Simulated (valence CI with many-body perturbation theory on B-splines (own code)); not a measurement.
**Hyperfine factors and g values of Bk XLVIII**

Calculated by relativistic CI+MBPT: four valence electrons over a frozen Dirac-Fock core [Kr] 4d10, radial functions for each j: 8 s, 8 p, 9 d, 9 f, 6 g, 3 h, 2 i, with the one-electron correlation potential Σ1, the two-electron term Σ2, the three-electron term Σ3, Breit, model QED; selected CI, second order for the rest, scaled by the run's own slope (own B-spline code, finite nucleus).

The last digits are not significant, and no measured levels were compared; by estimate large intervals hold to a few tenths of a per cent, small ones and those within an open d or f shell to about a per cent. Core correlation moves these levels by up to 11000 cm⁻¹, and in measured spectra 5 to 20 % of such shifts remained as error; rates that hang on mixing are uncertain with them. Only levels of the ground parity were solved; by the run's estimate the other parity begins above the list, which can be wrong where configurations are misplaced.

A/g_I is the dipole constant over the nuclear g factor μ/I (μ in nuclear magnetons, uniformly magnetised nucleus), B/Q the quadrupole constant per barn. Both hold the static response of the core; the bare values leave it out. Large factors of s and p1/2 electrons are usually good to 5 to 10 %; those of open d and f shells near neutrality can be off by tens of per cent, and small factors of p3/2, d and f electrons come from cancelling terms and can be off by a factor of two or in sign, in half-filled shells by more. B is blank for J = 1/2, where it vanishes, and for nearly pure S terms. Energies count from the lowest level. Levels with J = 0 are left out.

Levels are named by their leading jj configuration (3d3/2^4 stands for four electrons in 3d with j = 3/2), which in mixed levels can hold well under half, so a name can repeat and another be missing. Letters in brackets count levels of one name in rising energy.

```
                    Level  E (cm⁻¹)      g  A/g_I (MHz)  A/g_I bare  B/Q (MHz/b)  B/Q bare
            (4f5/2^4) J=4         0  0.762        16200       15700       -11600    -10600
            (4f5/2^4) J=2     48526  0.858        15300       15300        10400      9570
  (4f5/2^3 4f7/2) J=5 [a]    125620  0.938        12300       12300        -8250     -7600
  (4f5/2^3 4f7/2) J=4 [a]    155090  0.954        12800       13000       -11500    -10500
  (4f5/2^3 4f7/2) J=1 [a]    165140  0.247        30200       28200         2410      2180
  (4f5/2^3 4f7/2) J=6 [a]    166880  0.970        12000       12200         -842      -845
      (4f5/2^3 4f7/2) J=7    176200  0.987        11800       12100         7710      6880
  (4f5/2^3 4f7/2) J=3 [a]    178580  0.962        12600       12800       -10000     -9130
  (4f5/2^3 4f7/2) J=2 [a]    181810  0.767        16800       16300        -5350     -4800
      (4f5/2^3 4f7/2) J=8    182200  1.000        11600       12000        16500     14800
  (4f5/2^3 4f7/2) J=3 [b]    187790  1.055         9710       10100        12100     11000
  (4f5/2^3 4f7/2) J=2 [b]    197760  1.326         4250        5640        -4500     -4280
  (4f5/2^3 4f7/2) J=5 [b]    216490  1.058        10100       10600         1650      1250
  (4f5/2^3 4f7/2) J=4 [b]    244450  1.126         8500        9200        17400     15700
  (4f5/2^3 4f7/2) J=1 [b]    265930  1.492        -2270        -671         4560      4120
(4f5/2^2 4f7/2^2) J=6 [a]    279120  1.006        10500       10700        -1920     -1790
  (4f5/2^3 4f7/2) J=4 [c]    280630  1.104         9050        9690         1440      1190
  (4f5/2^3 4f7/2) J=6 [b]    290440  1.057        10300       10800        14200     12700
(4f5/2^2 4f7/2^2) J=7 [a]    301510  1.045        10000       10400         1660      1400
  (4f5/2^3 4f7/2) J=5 [c]    303310  1.144         8720        9560        23400     21300
  (4f5/2^3 4f7/2) J=2 [c]    306500  1.294         3600        4730        10800      9850
  (4f5/2^3 4f7/2) J=3 [c]    308180  1.168         7240        8050         1480      1230
(4f5/2^2 4f7/2^2) J=8 [a]    312930  1.062         9900       10400         8540      7550
(4f5/2^2 4f7/2^2) J=4 [a]    319480  0.997        11600       11900       -11100    -10000
(4f5/2^2 4f7/2^2) J=5 [a]    324640  1.063         9110        9500        -2270     -2190
(4f5/2^2 4f7/2^2) J=2 [a]    327200  0.977        11600       11800         2220      1930
(4f5/2^2 4f7/2^2) J=3 [a]    329790  0.956        12100       12200        -8690     -7890
(4f5/2^2 4f7/2^2) J=1 [a]    338720  1.012        11400       11800        -1430     -1340
(4f5/2^2 4f7/2^2) J=2 [b]    344030  1.286         3760        4850          684       619
    (4f5/2^2 4f7/2^2) J=9    345350  1.032        10500       10800        25200     22800
(4f5/2^2 4f7/2^2) J=8 [b]    348410  1.009        10900       11200        13200     12100
(4f5/2^2 4f7/2^2) J=4 [b]    351830  1.192         5980        6770         1900      1530
(4f5/2^2 4f7/2^2) J=5 [b]    358050  1.042        10700       11200        -3990     -3630
(4f5/2^2 4f7/2^2) J=2 [c]    360840  0.733        18600       18100         1210      1230
(4f5/2^2 4f7/2^2) J=6 [b]    361120  1.034        10400       10800          404       330
(4f5/2^2 4f7/2^2) J=7 [b]    371510  1.043        10600       11000         7580      6860
(4f5/2^2 4f7/2^2) J=3 [b]    372550  1.119         7650        8210         8120      7390
(4f5/2^2 4f7/2^2) J=4 [c]    375330  1.030         9170        9370        13800     12600
```

The run behind this needed 4.8 min of wall time on one thread of Intel Xeon at 2.3 GHz. The host was shared with other jobs, which can slow a run.
